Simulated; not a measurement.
Two members of one family (Oligo(phenylene ethynylene)), computed with an electronic-structure code in the gas phase. Binding counts from free atoms in the multiplicity of their measured ground term, without zero-point energy. The structures are stationary points that may keep the symmetry of their start.

First: C64H34 (singlet, charge 0, PBE-D4/def2-SVP geometry).

```xyz
98

C    14.351  -13.603  -19.268
C    13.717  -13.078  -18.359
C    12.978  -12.468  -17.302
C    13.558  -12.295  -16.018
C    12.836  -11.697  -14.986
C    11.504  -11.248  -15.195
C    10.769  -10.636  -14.145
C    10.130  -10.103  -13.235
C     9.393   -9.483  -12.192
C     9.959   -9.316  -10.898
C     9.236   -8.703   -9.878
C     7.915   -8.228  -10.104
C     7.180   -7.595   -9.069
C     6.539   -7.036   -8.175
C     5.799   -6.381   -7.157
C     4.496   -5.874   -7.419
C     3.772   -5.219   -6.427
C     4.316   -5.040   -5.125
C     3.581   -4.358   -4.122
C     2.938   -3.751   -3.261
C     2.195   -3.037   -2.286
C     2.694   -2.860   -0.967
C     1.969   -2.142   -0.019
C     0.710   -1.568   -0.347
C    -0.023   -0.818    0.608
C    -0.666   -0.150    1.424
C    -1.406    0.636    2.343
C    -0.978    0.791    3.690
C    -1.701    1.578    4.583
C    -2.883    2.251    4.170
C    -3.612    3.071    5.069
C    -4.248    3.799    5.837
C    -4.981    4.651    6.703
C    -4.631    4.780    8.074
C    -5.345    5.627    8.917
C    -6.443    6.386    8.426
C    -7.166    7.262    9.277
C    -7.796    8.032   10.008
C    -8.521    8.926   10.837
C    -8.225    9.039   12.224
C    -8.935    9.923   13.034
C    -9.970   10.735   12.496
C   -10.689   11.640   13.319
C   -11.315   12.430   14.031
C   -12.036   13.343   14.851
C   -13.020   14.199   14.287
C   -13.724   15.096   15.097
C   -13.467   15.160   16.477
C   -12.496   14.318   17.046
C   -11.785   13.417   16.247
C   -10.266   10.620   11.110
C    -9.559    9.736   10.299
C    -6.797    6.253    7.055
C    -6.083    5.404    6.213
C    -3.315    2.090    2.825
C    -2.595    1.300    1.933
C     0.207   -1.752   -1.664
C     0.931   -2.470   -2.611
C     5.615   -5.553   -4.861
C     6.340   -6.208   -5.853
C     7.348   -8.398  -11.397
C     8.070   -9.012  -12.417
C    10.926  -11.422  -16.482
C    11.647  -12.020  -17.513
H    14.911  -14.065  -20.069
H    14.588  -12.639  -15.846
H    13.295  -11.568  -13.994
H    10.980   -9.677  -10.713
H     9.685   -8.577   -8.882
H     4.066   -6.004   -8.423
H     2.767   -4.828   -6.643
H     3.669   -3.295   -0.703
H     2.367   -2.010    0.997
H    -0.061    0.281    4.020
H    -1.357    1.694    5.621
H    -3.781    4.200    8.465
H    -5.063    5.720    9.975
H    -7.426    8.417   12.651
H    -8.697   10.002   14.105
H   -13.218   14.146   13.206
H   -14.483   15.753   14.646
H   -14.024   15.867   17.110
H   -12.291   14.364   18.127
H   -11.024   12.757   16.688
H   -11.065   11.243   10.682
H    -9.796    9.657    9.229
H    -7.645    6.834    6.664
H    -6.365    5.311    5.155
H    -4.230    2.603    2.494
H    -2.937    1.187    0.894
H    -0.766   -1.314   -1.928
H     0.534   -2.603   -3.627
H     6.046   -5.423   -3.858
H     7.345   -6.597   -5.638
H     6.326   -8.037  -11.583
H     7.622   -9.138  -13.414
H     9.895  -11.078  -16.656
H    11.190  -12.150  -18.505
```

```csv
level,HOMO (eV),LUMO (eV),gap (eV),binding per atom (eV)
PBE-D4/def2-SVP,-4.92,-3.19,1.73,5.87
PBE0-D4/def2-SVP,-5.68,-2.65,3.03,5.73
```

Second: C72H38 (singlet, charge 0, PBE-D4/def2-SVP geometry).

```xyz
110

C    -9.635    0.643   29.379
C    -9.399    0.595   28.177
C    -9.123    0.540   26.778
C    -9.431   -0.622   26.024
C    -9.160   -0.678   24.658
C    -8.571    0.429   23.989
C    -8.291    0.372   22.597
C    -8.046    0.324   21.389
C    -7.755    0.271   20.001
C    -7.914   -0.937   19.267
C    -7.618   -0.990   17.908
C    -7.152    0.162   17.218
C    -6.838    0.107   15.835
C    -6.552    0.062   14.635
C    -6.205    0.015   13.260
C    -5.929    1.209   12.540
C    -5.571    1.164   11.194
C    -5.466   -0.077   10.509
C    -5.072   -0.121    9.147
C    -4.708   -0.153    7.967
C    -4.264   -0.183    6.620
C    -4.194    1.010    5.850
C    -3.733    0.986    4.537
C    -3.314   -0.232    3.933
C    -2.810   -0.250    2.608
C    -2.347   -0.260    1.464
C    -1.788   -0.269    0.159
C    -1.104   -1.414   -0.331
C    -0.525   -1.412   -1.597
C    -0.608   -0.268   -2.435
C     0.005   -0.259   -3.715
C     0.558   -0.247   -4.818
C     1.217   -0.235   -6.075
C     2.124   -1.271   -6.428
C     2.790   -1.250   -7.650
C     2.575   -0.196   -8.581
C     3.266   -0.171   -9.820
C     3.880   -0.152  -10.890
C     4.600   -0.133  -12.113
C     5.688   -1.021  -12.328
C     6.404   -0.998  -13.522
C     6.062   -0.087  -14.559
C     6.795   -0.064  -15.774
C     7.438   -0.048  -16.827
C     8.184   -0.032  -18.034
C     7.748    0.727  -19.154
C     8.482    0.739  -20.338
C     9.688   -0.004  -20.455
C    10.437    0.010  -21.662
C    11.089    0.019  -22.708
C    11.843    0.029  -23.916
C    13.108   -0.613  -23.984
C    13.844   -0.600  -25.173
C    13.340    0.048  -26.313
C    12.090    0.688  -26.259
C    11.345    0.682  -25.075
C    10.126   -0.760  -19.335
C     9.390   -0.776  -18.152
C     4.970    0.798  -14.346
C     4.257    0.778  -13.150
C     1.657    0.832   -8.233
C     0.995    0.814   -7.008
C    -1.308    0.872   -1.952
C    -1.882    0.872   -0.684
C    -3.397   -1.426    4.700
C    -3.864   -1.404    6.011
C    -5.750   -1.270   11.228
C    -6.114   -1.224   12.571
C    -6.998    1.371   17.950
C    -7.290    1.424   19.310
C    -8.263    1.591   24.746
C    -8.533    1.645   26.111
H    -9.843    0.686   30.439
H    -9.889   -1.484   26.532
H    -9.403   -1.583   24.082
H    -8.275   -1.834   19.790
H    -7.742   -1.931   17.352
H    -5.999    2.175   13.061
H    -5.356    2.094   10.649
H    -4.506    1.960    6.308
H    -3.678    1.916    3.953
H    -1.028   -2.305    0.310
H     0.011   -2.301   -1.962
H     2.302   -2.089   -5.716
H     3.496   -2.053   -7.909
H     5.962   -1.730  -11.533
H     7.246   -1.688  -13.675
H     6.816    1.306  -19.075
H     8.132    1.328  -21.198
H    13.496   -1.119  -23.089
H    14.824   -1.101  -25.212
H    13.924    0.055  -27.247
H    11.691    1.197  -27.149
H    10.366    1.181  -25.027
H    11.058   -1.338  -19.414
H     9.739   -1.367  -17.293
H     4.695    1.506  -15.141
H     3.418    1.470  -12.996
H     1.480    1.651   -8.946
H     0.293    1.620   -6.748
H    -1.383    1.763   -2.592
H    -2.412    1.763   -0.317
H    -3.081   -2.376    4.243
H    -3.919   -2.334    6.595
H    -5.676   -2.236   10.708
H    -6.329   -2.155   13.117
H    -6.639    2.269   17.427
H    -7.164    2.364   19.866
H    -7.806    2.453   24.238
H    -8.290    2.549   26.688
```

Estimate how these quantities change from the first to the second (second minus first).


```json
{"level": "PBE-D4/def2-SVP", "Δ HOMO (eV)": "0.00", "Δ LUMO (eV)": "-0.01", "Δ gap (eV)": "-0.01", "Δ binding per atom (eV)": "0.01"}
{"level": "PBE0-D4/def2-SVP", "Δ HOMO (eV)": "0.00", "Δ LUMO (eV)": "-0.01", "Δ gap (eV)": "0.00", "Δ binding per atom (eV)": "0.01"}
```

Time and hardware: 13 timed runs behind this (inputs of 98 to 110 atoms) needed 6.5 s to 2.7 min of wall time each (median 17 s), on one NVIDIA H100 GPU, with 11 threads of AMD EPYC 7R13. Of these: PBE-D4/def2-SVP single point (5 runs), 6.5 to 17 s each; PBE0-D4/def2-SVP single point (5 runs), 11 to 41 s each; PBE-D4/def2-SVP relaxation (2 runs), 2.6 to 2.7 min each. Launch command: `dft run in.yaml --threads 11 --pin off --events-out ev --progress --plain --max-ram 174080MiB --backend cuda --devices 0, --max-vram 75GiB`. This isn't a like-for-like benchmark. The hosts were shared, and the program was a development build.
